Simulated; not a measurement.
A nudged elastic band was laid between two geometries of AlF3H4HfO2 (11 atoms, charge 0, multiplicity 1).

Level of theory: RKS PBE-D4/def2-SVP.

```yaml
movable_images: 7
climbing_image: yes
spring: 5.0 eV/Å²
optimiser: quadratic models (default)
start_path: through a guess of the saddle point
force_threshold: 0.05 eV/Å
iteration_limit: 60
end_points: relaxed
```

First end point:

```xyz
11
Properties=species:S:1:pos:R:3
Hf 0.030 -0.258 0.414
O 0.314 0.795 2.000
H 0.437 1.390 2.750
F 1.315 0.497 -0.799
F -1.781 0.196 -0.041
F -0.100 -2.058 -0.817
O 0.477 -2.049 1.515
Al 0.310 -3.470 0.281
H 1.740 -4.069 -0.092
H -0.994 -4.336 0.585
H 0.712 -2.079 2.458
```

Last end point:

```xyz
11
Properties=species:S:1:pos:R:3
Hf 0.138 -0.395 -0.089
O 0.435 0.125 2.224
H -0.326 0.653 2.541
F 1.804 0.535 -0.377
F -1.435 0.657 0.387
F -0.367 -0.911 -1.878
O 0.305 -2.181 0.735
Al 0.459 -3.905 0.677
H 1.150 -4.573 -0.595
H -0.078 -4.711 1.946
H 0.377 -0.736 2.685
```

(1) Which bonds break or form, and what moves?

(2) Give the energies along the band, and the barrier.

(3) What is the geometry of the highest image?

The band took 27 iterations and roughly 26 core-minutes.

Results:

(1) Bonds broken: F6–Al8, O7–H11. Bonds formed: O2–H11.

(2) The forces met the threshold. The highest image is number 6 of 0 to 8, 91.7 kJ/mol above the first end and 2.6 kJ/mol above the last; the last end lies 89.1 kJ/mol above the first. The profile has 2 maxima (images 3, 6) with wells between them (image 4): this band takes more than one step, which may be the mechanism or a detour left from its start path. A vibrational analysis at the climbing image gives one clearly imaginary mode, 61i cm⁻¹: a first-order saddle point. The orbitals stay closed-shell, which can raise the energy where a bond breaks towards radicals; this wasn't checked here.

```json
{"image": "0", "path coordinate (Å)": "0.00", "energy (kJ/mol)": "0.0", "F6–Al8 (Å)": "1.83", "O7–H11 (Å)": "0.97", "O2–H11 (Å)": "2.94"}
{"image": "1", "path coordinate (Å)": "0.67", "energy (kJ/mol)": "1.7", "F6–Al8 (Å)": "1.84", "O7–H11 (Å)": "0.97", "O2–H11 (Å)": "2.81"}
{"image": "2", "path coordinate (Å)": "1.34", "energy (kJ/mol)": "22.0", "F6–Al8 (Å)": "1.87", "O7–H11 (Å)": "0.98", "O2–H11 (Å)": "2.13"}
{"image": "3", "path coordinate (Å)": "2.00", "energy (kJ/mol)": "82.9", "F6–Al8 (Å)": "1.93", "O7–H11 (Å)": "1.17", "O2–H11 (Å)": "1.35"}
{"image": "4", "path coordinate (Å)": "2.67", "energy (kJ/mol)": "72.4", "F6–Al8 (Å)": "1.99", "O7–H11 (Å)": "1.88", "O2–H11 (Å)": "1.00"}
{"image": "5", "path coordinate (Å)": "3.34", "energy (kJ/mol)": "84.7", "F6–Al8 (Å)": "2.46", "O7–H11 (Å)": "2.17", "O2–H11 (Å)": "0.98"}
{"image": "6", "path coordinate (Å)": "4.01", "energy (kJ/mol)": "91.7", "F6–Al8 (Å)": "3.19", "O7–H11 (Å)": "2.31", "O2–H11 (Å)": "0.98"}
{"image": "7", "path coordinate (Å)": "4.94", "energy (kJ/mol)": "89.8", "F6–Al8 (Å)": "3.82", "O7–H11 (Å)": "2.43", "O2–H11 (Å)": "0.98"}
{"image": "8", "path coordinate (Å)": "5.88", "energy (kJ/mol)": "89.1", "F6–Al8 (Å)": "4.02", "O7–H11 (Å)": "2.43", "O2–H11 (Å)": "0.98"}
```

(3) 
```xyz
11
Properties=species:S:1:pos:R:3
Hf 0.050 -0.526 0.022
O 0.591 0.340 2.152
H -0.148 0.820 2.575
F 1.528 0.481 -0.710
F -1.570 0.446 0.496
F -0.578 -1.592 -1.477
O 0.523 -2.121 1.080
Al 0.451 -3.793 0.589
H 1.675 -4.374 -0.251
H -0.796 -4.647 1.098
H 0.734 -0.474 2.679
```

Run time: 6.9 min on 4 threads of Arm Neoverse V2 (shared host), peak memory 0.21 GiB.
